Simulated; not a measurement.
Isolated molecules relaxed with PBE0-D4/def2-TZVP; ΔE leaves out vibrations. CCSD(T)/CBS is the MP2 limit (def2-TZVPP, def2-QZVPP) plus CCSD(T) − MP2 in def2-TZVPP, frozen cores. This one scheme is used for every species. Functionals use def2-TZVPP. HSE06 is defined as in plane-wave codes. One conformer a species, not always the lowest.

Consider the formal exchange of groups at a B–N bond: `NBS` + `C[SiH3]` → `[SiH3]CBS` + NH₃.

**Question.** Is it downhill or uphill in electronic energy at CCSD(T)/CBS, and by how much? (Best estimate.)

**Answer.** The calculation gave: Uphill: ΔE = +0.97 eV.

**Question.** What do these levels give: revPBE-D4, BLYP-D4, r2SCANh-D4, r2SCAN0-D4, HSE06-D4, BHLYP-D4, PBE-QIDH, BLYP, PBE0, r2SCAN0, CAM-B3LYP, CCSD/def2-SVP? (Estimate.)

**Answer.** The program gave: revPBE-D4 0.95, BLYP-D4 1.02, r2SCANh-D4 1.02, r2SCAN0-D4 1.02, HSE06-D4 0.99, BHLYP-D4 1.05, PBE-QIDH 1.01, BLYP 1.11, PBE0 1.04, r2SCAN0 1.04, CAM-B3LYP 1.13, CCSD/def2-SVP 1.14 eV.

**Question.** What do rigid-rotor, harmonic-oscillator terms from PBE0-D4/def2-TZVP frequencies (298.15 K, 1 bar) make of the CCSD(T)/CBS value? (Estimate.)

**Answer.** The calculation gave: ΔZPE = -0.04 eV, ΔH = +0.96 eV, ΔS = 0 J/(mol·K), ΔG = +0.96 eV.

Largest T1 diagnostic among the species: 0.013.

At CCSD(T), def2-SVP lies +0.15 eV from the extrapolated value and def2-TZVPP +0.01 eV. In def2-TZVPP, CCSD(T) changes the Hartree–Fock value by −0.16 eV (the triples alone add −0.02 eV) and MP2 changes it by −0.17 eV. Leaving LDA and LC-ωPBE aside and taking each functional with its dispersion term where it has one, the values, not all of them listed here, spread over 0.13 eV, from revPBE-D4 to CAM-B3LYP-D4.

Wall times of runs on species here (4 to 11 atoms): LC-wPBE/def2-TZVPP single point (3 runs), 0.75 to 4.3 s each; BHLYP-D4/def2-TZVPP single point (4 runs), 0.7 to 5.5 s each; r2SCAN0-D4/def2-TZVPP single point (4 runs), 0.86 to 8.5 s each; PBE0-D4/def2-TZVP vibrational analysis (4 runs), 7.5 s to 3.5 min each. They ran on 2 to 4 threads of various AMD EPYC and Arm Neoverse processors (where recorded). Some hosts were shared, so the times are rough. The program was a development build.
